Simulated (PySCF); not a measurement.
A side-by-side comparison of computed properties.

First species: CH₆BNO₂.
SMILES: `NCB(O)O`

Second species: cis-Sn(NCMe)2Cl4, C4H6Cl4N2Sn.
SMILES: `CC#[N]->[Sn]([Cl])([Cl])([Cl])([Cl])<-[N]#CC`

Levels: PBE0/def2-SVPD for dipole moment, HOMO energy, LUMO energy, HOMO–LUMO gap and static isotropic polarisability; TDDFT PBE0/def2-SVPD for lowest singlet excitation; TDA PBE0/def2-SVPD for lowest triplet excitation (Tamm–Dancoff); PBE0-D3(BJ)/def2-SVP for rotational constant A and rotational constant C. Geometries: PBE0-D3(BJ)/def2-SVP. Each species is one conformer at its optimised geometry, gas phase (atoms past krypton carry core potentials, spin–orbit coupling is left out). Electronic properties by PySCF.

The conformers computed, where there is a choice (atom-mapped SMILES and torsion angles):
- `[NH2:1][CH2:2][B:3]([OH:4])[OH:5]`: N1–C2–B3–O4 1°, H–N1–C2–B3 -58°, H–N1–C2–B3 54°, H–O4–B3–C2 180°, H–O5–B3–C2 0°

(1) Which has the higher dipole moment?

(2) Which of the two has the higher T1 energy, and by how much?

(3) Which has the higher rotational constant C?

(4) Which of the two has the higher HOMO–LUMO gap, and by how much?

(5) Which of the two has the higher LUMO energy, and by how much?

(6) Which has the higher HOMO energy?

(7) Which of the two has the higher static isotropic polarisability, and by how much?

(8) Which of the two has the higher S1 energy, and by how much?

Results:

(1) The second: 11.48 D against 1.81 D, a difference of 9.67 D.

(2) The first: 5.38 eV against 4.04 eV, a difference of 1.34 eV.

(3) The first: 2.609 GHz against 0.317 GHz, a difference of 2.292 GHz.

(4) The first: 6.50 eV against 5.62 eV, a difference of 0.88 eV.

(5) The first: -0.09 eV against -2.34 eV, a difference of 2.25 eV.

(6) The first: -6.59 eV against -7.96 eV, a difference of 1.37 eV.

(7) The second: 158.6 au against 44.2 au, a difference of 114.4 au.

(8) The first: 5.48 eV against 4.32 eV, a difference of 1.16 eV.

On the first: A dipole of 1.81 D is allowed in Cs, and pure rotational transitions are dipole-allowed. The vertical singlet–triplet gap S1 − T1 is 0.10 eV (TDDFT singlet less Tamm–Dancoff triplet; S1: HOMO→LUMO, weight 0.96; T1: HOMO→LUMO, weight 0.91).

On the second: S1 lies 1.30 eV below the HOMO–LUMO gap; its leading configuration is HOMO→LUMO, weight 0.99. The polarisability is 23.51 Å³ as a volume (1 au = 0.148185 Å³). Atoms past krypton carry effective core potentials; spin–orbit coupling is left out.

Wall times with 11 to 17 atoms in the input: TDDFT PBE0/def2-SVPD (2 runs), 51 s to 5.2 min each; PBE0-D3(BJ)/def2-SVP geometry optimisation (2 runs), 2.2 to 13 min each. They ran on one thread of Arm Neoverse N1. This isn't a like-for-like benchmark. The hosts were shared, so the times are rough.
